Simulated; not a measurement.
Program: an electronic-structure code.

Input:

```yaml
crystal:
  periodic: [false, false, false]
  atoms:
    - { symbol: B, position_ang: [0.0, 0.0, 0.0] }
    - { symbol: Cl, position_ang: [0.0, 0.0, 2.21] }
    - { symbol: Cl, position_ang: [1.6108, 0.0, -0.93] }
    - { symbol: "N", position_ang: [-1.3423, 0.0, -0.775] }
    - { symbol: H, position_ang: [-2.0112, -0.8164, -0.6764] }
    - { symbol: H, position_ang: [-1.5914, 0.8164, -1.4036] }
    - { symbol: P, position_ang: [0.0991, 2.0949, 0.6969] }
    - { symbol: H, position_ang: [0.6595, 2.1347, 2.001] }
    - { symbol: H, position_ang: [0.9104, 2.8515, -0.1895] }
    - { symbol: H, position_ang: [0.0608, 1.287, 1.8353] }
basis:
  gaussian: { orbitals: def2-SVP }
hamiltonian:
  xc: pbe0
  dispersion: d4
neb:
  order_check: false
  images: 7
  f_tol: 0.03
  max_iterations: 8
  final_atoms:
    - { symbol: B, position_ang: [0.0, 0.0, 0.0] }
    - { symbol: Cl, position_ang: [0.0, 0.0, 2.21] }
    - { symbol: Cl, position_ang: [1.6108, 0.0, -0.93] }
    - { symbol: "N", position_ang: [-1.3423, 0.0, -0.775] }
    - { symbol: H, position_ang: [-2.0112, -0.8164, -0.6764] }
    - { symbol: H, position_ang: [-1.5914, 0.8164, -1.4036] }
    - { symbol: P, position_ang: [0.0991, 2.0949, 0.6969] }
    - { symbol: H, position_ang: [0.6595, 2.1347, 2.001] }
    - { symbol: H, position_ang: [0.9104, 2.8515, -0.1895] }
    - { symbol: H, position_ang: [0.0608, 1.287, 1.8353] }
  initial_path: idpp
```

Command:

```bash
$ dft run input.yaml --threads 2 --pin off --max-ram 3072MiB --backend cpu --events-out ev --progress --plain --runs-dir out
```

Task: What does the program answer?

Result: The input was rejected before any iteration.

```
Error: invalid value for `neb.final_atoms`: is identical to crystal.atoms — the two endpoints must differ for a path to exist
```

Time and hardware: the PBE0-D4/def2-SVP path search behind this (10 atoms in its input) lasted 0.02 s of wall time on 2 threads of Arm Neoverse V2. The host was shared, so the time is rough. The program was a development build.
